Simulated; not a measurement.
Consider the ligand exchange at the Si–N bond: `BN(C=C)[SiH2][SiH3]` + `BNC` → `BN(C)[SiH2][SiH3]` + `BNC=C`.

Isolated molecules relaxed with PBE0-D4/def2-TZVP; ΔE leaves out vibrations. CCSD(T)/CBS adds triple-zeta CCSD(T) − MP2 to the extrapolated MP2 energy (def2 sets, frozen cores). Functionals use def2-TZVPP. One conformer a species, not always the lowest.

| level | ΔE (kJ/mol) |
| --- | --- |
| B97M-V | -8.9 |
| ωB97X-V | -7.1 |
| SCS-MP2/def2-TZVPP | -6.1 |
| HF/def2-QZVPP | -11.7 |

(1) What does CCSD(T)/CBS give? (Estimate.)

Largest T1 diagnostic among the species: 0.014.

Results:

(1) Computed: -5.5 kJ/mol. The listed levels differ from it by -3.4, -1.6, -0.6, -6.2 kJ/mol.

In def2-TZVPP, CCSD(T) changes the Hartree–Fock value by +6.0 kJ/mol (the triples alone add +1.0 kJ/mol) and MP2 changes it by +7.0 kJ/mol. The D4 term adds +4.6 kJ/mol with B3LYP and +2.8 kJ/mol with PBE0; it sums over pairs of atoms, weighted by their polarisabilities, and B3LYP, whose exchange is more repulsive, gets the larger term.

B3LYP here is the variant with VWN-RPA as its local correlation; programs differ in this.

CCSD(T)/CBS has its own doubt, a few kJ/mol and more with outer-core shells, so smaller differences from it don't rank the levels.

Wall-clock times of runs on species here: PBE0-D4/def2-TZVP vibrational analysis (4 runs), 28 s to 4.5 min each. They ran on 3 to 4 threads of various AMD EPYC and Arm Neoverse processors (where recorded), plus one NVIDIA H100 GPU for one of the runs. Some shared hosts and GPUs; development build.
